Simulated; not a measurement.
All-electron atom: the seaborgium anion Sg- in [Rn] 5f14 6d5 7s2. Method: scalar-relativistic Kohn-Sham, PBE, spin-polarised, spherical densities, finite nucleus; open shells are filled with parallel spins first (spin-orbit coupling, left out, can overturn this in heavy ions); Fermi nuclear charge, rms radius 5.97 fm (estimated from 0.836 A^(1/3) + 0.57 fm); hard spherical wall at 3 bohr; computed with a radial shooting solver on a logarithmic mesh with Libxc functionals.

Radial electron density D(r) = 4 pi r^2 rho(r):

```
   r/bohr * D(r) (the largest magnitude, 218, reaches the edge; | marks zero)
 0.000824 |         *
0.0009516 |           *
  0.00109 |            *
 0.001259 |               *
 0.001442 |                 *
 0.001653 |                   *
 0.001909 |                      *
 0.002187 |                         *
 0.002505 |                            *
 0.002893 |                               *
 0.003315 |                                 *
 0.003798 |                                    *
 0.004386 |                                      *
 0.005025 |                                       *
 0.005803 |                                        *
 0.006648 |                                        *
 0.007617 |                                       *
 0.008797 |                                      *
  0.01008 |                                    *
  0.01155 |                                   *
  0.01333 |                                  *
  0.01528 |                                  *
   0.0175 |                                     *
  0.02021 |                                        *
  0.02316 |                                             *
  0.02675 |                                                  *
  0.03064 |                                                     *
  0.03511 |                                                      *
  0.04054 |                                                    *
  0.04645 |                                                *
  0.05322 |                                            *
  0.06146 |                                           *
  0.07041 |                                             *
  0.08132 |                                                  *
  0.09316 |                                                     *
   0.1067 |                                                    *
   0.1233 |                                              *
   0.1412 |                                       *
   0.1618 |                                   *
   0.1869 |                                    *
   0.2141 |                                        *
   0.2453 |                                        *
   0.2833 |                                   *
   0.3245 |                          *
   0.3748 |                  *
   0.4294 |               *
   0.4919 |               *
   0.5681 |               *
   0.6509 |             *
   0.7457 |           *
   0.8612 |        *
   0.9867 |      *
     1.13 |    *
    1.306 |   *
    1.496 |  *
    1.727 |  *
    1.979 | *
    2.267 |*
    2.619 *
```

D(r) has 5 maxima, at r = 0.00619, 0.0340, 0.0977, 0.232, 0.533 bohr, and minima at 0.0135, 0.0605, 0.168, 0.458 bohr, inside which lie 1.79, 10.63, 30.30, 63.17 electrons.

The run behind this took 0.39 s (wall time) on one thread (processor not recorded).
